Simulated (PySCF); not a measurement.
**Structure revision by computed shifts**

A compound C5H9BO2 gives the data below (simulated from a calculation) and was assigned the structure `C1COB(C2CC2)O1`.

¹³C{¹H} NMR (computed): δ 87.2 (CH), 74.6 (CH2), 19.6 (CH), 5.4 (CH2), 3.3 (CH2).

¹H NMR (500 MHz, computed): δ 4.28 (td, J = 10.6, 1.0 Hz, 1H), 4.05 (br, 1H), 3.93 (dd, J = 10.8, 8.4 Hz, 1H), 3.19 (m, 1H), 0.66 (m, 1H), 0.55 (m, 1H), 0.46 (m, 1H), 0.45 (m, 1H), -0.01 (m, 1H).

Level of theory: J: B3LYP/pcJ-1 (spin–dipole term only in couplings to heteroatoms), NMR shieldings at B3LYP/pcSseg-1/GIAO, geometry from PBE0-D3(BJ)/def2-SVP, in PySCF 2.14 (one computed conformer, no solvent model, no relativistic terms).

Referencing at the same level of theory: ¹H (σref 31.38), ¹³C (σref 179.24) vs TMS.

Question: Compare with the shifts computed for the proposed structure, pairing carbons in order of shift.

Answer: Mapped SMILES: `[CH2:1]1[CH2:2][O:3][B:4]([CH:5]2[CH2:6][CH2:7]2)[O:8]1`. Hydrogens are named by the atom that carries them.

| atom | computed for proposal | given list | difference |
| --- | --- | --- | --- |
| C1 | 69.5 | 87.2 | -17.7 |
| C2 | 69.5 | 74.6 | -5.1 |
| C6 | 6.2 | 19.6 | -13.4 |
| C7 | 6.2 | 5.4 | +0.8 |
| C5 | -6.8 | 3.3 | -10.1 |

The rms difference is 11.1 ppm and the largest -17.7 ppm at C1 (sp3 CH2 bonded to O). The proposal also would give 3 carbon signals, not 5. The carbon types in order of shift don't match either: CH2, CH2, CH2, CH2, CH for the proposal against CH, CH2, CH, CH2, CH2 in the data. The proposal doesn't fit.

Question: Which isomer fits?

Answer: `InChI=1S/C5H9BO2/c1-2-4(1)5-3-7-6-8-5/h4-6H,1-3H2/t5-/m0/s1`.

δC 87.2: sp3 CH bonded to O; pulled downfield by the heteroatom. δC 74.6: sp3 CH2 bonded to O; deshielded by the electronegative neighbour. δC 19.6, 5.4, 3.3: three-membered-ring carbon; carbons of three-membered rings are unusually shielded. δH 3.19: hydrogen on an sp3 CH bonded to O; its carbon carries O, hence the downfield position. The protons at 3.93 and 4.28 share a coupling of 10.8 Hz (geminal).

Other isomers checked: C#CB(O)OCCC (rms 26.6 ppm); OB(O)[C@@H]1C[C@@H]2C[C@@H]21 (rms 36.2 ppm).

The data come from this structure; uniqueness wasn't tested.

Hydrogens on boron are broadened and split by ¹¹B (spin 3/2, 80 %) and 10B (spin 3). Splittings below 1 Hz are ignored in the labels, and close J values are merged. Unscaled 3J(H,H) at this level run about 10 % above measured values. Shifts are as computed. Against solution values, carbons near 30 ppm lie about +2 ppm off and those near 130 ppm about +6 ppm. Of 1313 compounds with measured shifts, 239 miss one by over three times the rms of a fit or turn the order of signals round; such compounds aren't used in these exercises. Only one conformer was computed, so three-bond couplings in flexible chains and rings are approximate.

Wall times with 17 atoms in the input: B3LYP/pcSseg-1 NMR shielding (4 runs), 22 to 43 s each; B3LYP/pcJ-1 indirect spin-spin coupling, 96 s. They ran on one thread of various Arm Neoverse processors. The times give a sense of scale, and aren't a controlled comparison. The hosts were shared with other jobs, which can slow a run.
